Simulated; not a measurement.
All-electron atom: Cf52+ in [Kr] 4d10.

Calculated with a radial shooting solver on a logarithmic mesh with Libxc functionals: Dirac Kohn-Sham, exchange-only PBE, spin-unpolarised, spherical densities, finite nucleus; Fermi nuclear charge, rms radius 5.84 fm (estimated from 0.836 A^(1/3) + 0.57 fm).

Energy parts (eV):
part                   energy
total              -848441.47
kinetic            1090054.49
electron-nucleus  -2105433.57
Hartree             178572.92
exchange            -11635.31

Orbitals (lengths in bohr, moments of r in powers of bohr; r(max) is where P^2 peaks):
| orbital | occ. | eigenvalue (eV) | r(max) | <1/r> | <r^4> | <r> |
|---|---|---|---|---|---|---|
| 1s1/2 | 2 | -137704.0 | 0.007213 | 137.8 | 1.392e-07 | 0.01240 |
| 2s1/2 | 2 | -28453.63 | 0.04398 | 35.37 | 0.00001824 | 0.05117 |
| 2p1/2 | 2 | -27620.12 | 0.03075 | 35.41 | 0.00001018 | 0.04100 |
| 2p3/2 | 4 | -22354.29 | 0.04050 | 24.53 | 0.00002155 | 0.05208 |
| 3s1/2 | 2 | -9215.180 | 0.1243 | 12.87 | 0.0006262 | 0.1328 |
| 3p1/2 | 2 | -8833.588 | 0.1145 | 12.79 | 0.0005219 | 0.1241 |
| 3p3/2 | 4 | -7579.235 | 0.1333 | 9.916 | 0.0008826 | 0.1432 |
| 3d3/2 | 4 | -6984.990 | 0.1020 | 9.790 | 0.0005446 | 0.1230 |
| 3d5/2 | 6 | -6739.618 | 0.1069 | 9.254 | 0.0006292 | 0.1286 |
| 4s1/2 | 2 | -4063.554 | 0.2672 | 5.920 | 0.009839 | 0.2723 |
| 4p1/2 | 2 | -3889.905 | 0.2615 | 5.837 | 0.009503 | 0.2676 |
| 4p3/2 | 4 | -3492.081 | 0.2927 | 4.847 | 0.01424 | 0.2975 |
| 4d3/2 | 4 | -3224.619 | 0.2763 | 4.717 | 0.01284 | 0.2853 |
| 4d5/2 | 6 | -3147.238 | 0.2844 | 4.529 | 0.01421 | 0.2933 |
| 5s1/2 | 0 | -2259.816 | 0.4889 | 3.256 | 0.08737 | 0.4777 |
| 5p1/2 | 0 | -2176.522 | 0.4895 | 3.204 | 0.08942 | 0.4784 |
| 5p3/2 | 0 | -2012.426 | 0.5338 | 2.793 | 0.1218 | 0.5178 |

The highest occupied level is 4d5/2 at -3147.2 eV. The electron density at the nucleus is 1.026e+07 e/bohr^3. Summed over all electrons, <r^2> = 2.080 bohr^2, which gives a Langevin (diamagnetic) susceptibility term of -1.65 x 10^-6 cm^3/mol. The density falls to 0.001 e/bohr^3 at r = 0.84 bohr. For comparison, the ionisation energy in NIST's Atomic Spectra Database is 3186 eV (theoretical). In exact Kohn-Sham theory the highest level is minus the ionisation energy, but local and semilocal functionals leave it too shallow, through self-interaction and a potential that decays too fast; potentials with the right tail come closer.

Cost: the run behind this took 0.11 s of wall time on one thread (processor not recorded).
